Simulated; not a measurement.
Isomers of C$_{3}$H$_{11}$NSi (singlet), relaxed with r2SCAN-D4/def2-SVP; total energies from the program at PBE-QIDH/def2-TZVP.

| isomer | description | energy (Eh) |
| --- | --- | --- |
| A | SiH3(NHiPr) (C₃H₁₁NSi) | -464.81610 |
| B | SiH2Me(NHEt) (C₃H₁₁NSi) | -464.83038 |

Correlated methods freeze 9 core orbitals.

Work out the relative energies (1 Eh = 2625.5 kJ/mol) and the Boltzmann populations at 500 K from electronic energies alone (R = 8.314 J/mol/K).

ΔE: A 37.5, B 0.0 kJ/mol. RT = 4.16 kJ/mol. Factors exp(−ΔE/RT): A 0.000122, B 1; sum 1.000. Populations: A 0.0 %, B 100.0 %. Zero-point energy, vibrational entropy and symmetry numbers are left out and can shift these; an error of 4 kJ/mol changes a ratio by a factor of 2.6. Over the other density-functional and correlated levels in def2 sets, the gap between B and A ranges from 23 to 39 kJ/mol.

Of two timed runs behind this (inputs of 16 atoms), the shorter took 4.2 s of wall time and the longer 4.5 s, on 4 threads of Intel Xeon at 2.8 GHz. The hosts were shared, so the times are rough. The program was a development build.
